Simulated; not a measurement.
`[F][AlH][CH2]S` + CH₃OH → `C[O][AlH][F]` + CH₃SH at 600 K and 1 bar (ligand exchange at the Al–C bond).

Gas-phase electronic energies from the program, PBE0-D4/def2-TZVP geometries. CCSD(T)/CBS is the MP2 limit (def2-TZVPP, def2-QZVPP) plus CCSD(T) − MP2 in def2-TZVPP, frozen cores. This one scheme is used for every species. Each species was taken in one conformer, which may not be the lowest.

```tsv
species	CCSD(T)/CBS energy (Eh)	H − E (kJ/mol)	S (J/(mol·K))
`[F][AlH][CH2]S`	-780.11178	172.1	415.5
CH₃OH	-115.61712	163.6	277.3
`C[O][AlH][F]`	-457.55503	184.3	393.8
CH₃SH	-438.22835	152.3	296.8
```

H − E and S are ideal-gas, rigid-rotor, harmonic terms from PBE0-D4/def2-TZVP, for one conformer and one mirror image of each species. 1 Eh = 2625.50 kJ/mol, R = 8.31446 J/(mol·K).

Problem. By hand: ΔE, ΔH, ΔS and ΔG.

Solution. ΔE = (-457.55503) + (-438.22835) − (-780.11178) − (-115.61712) = -0.05448 Eh = -143.0 kJ/mol. Δ(H − E) = 184.3 + 152.3 − 172.1 − 163.6 = 0.9, so ΔH = -142.1 kJ/mol. ΔS = 393.8 + 296.8 − 415.5 − 277.3 = -2.2 J/(mol·K). ΔG = -142.1 − 600 × (-2.2)/1000 = -140.8 kJ/mol.

Problem. By hand: the equilibrium constant, and the temperature at which ΔG would vanish if ΔH and ΔS stayed fixed.

Solution. log₁₀ K = −ΔG/(RT ln 10) = 12.3. ΔG = 0 at ΔH/ΔS = 64591 K, far beyond where these terms or the molecules hold.

The number of gas molecules stays the same, so ΔS is small and ΔH decides. A doubt of 5 kJ/mol in ΔE shifts log₁₀ K by 0.4 here. Other conformers and mirror images would add mixing entropy, several J/(mol·K) or more a flexible species. Modes under 60 cm⁻¹, often nearly free rotors, make the harmonic entropy too high. These are equilibria of isolated gas molecules and say nothing of rates. Largest T1 diagnostic: 0.013 (customary marks: 0.02 for closed shells, 0.045 for open ones).

Wall times of runs on species here (6 to 8 atoms): PBE0-D4/def2-TZVPP single point (4 runs), 0.35 to 4.3 s each on 2 to 4 threads; MP2/def2-QZVPP single point (2 runs), 22 to 25 s each on 2 threads; CCSD(T)/def2-TZVPP single point (4 runs), 1.4 to 95 s each on 2 to 4 threads; PBE0-D4/def2-TZVP vibrational analysis (4 runs), 7.5 s to 2.5 min each on 2 to 4 threads. They ran on Arm Neoverse V1 or Intel Xeon 6975P-C (where recorded). Some hosts were shared with other jobs. The program was a development build.
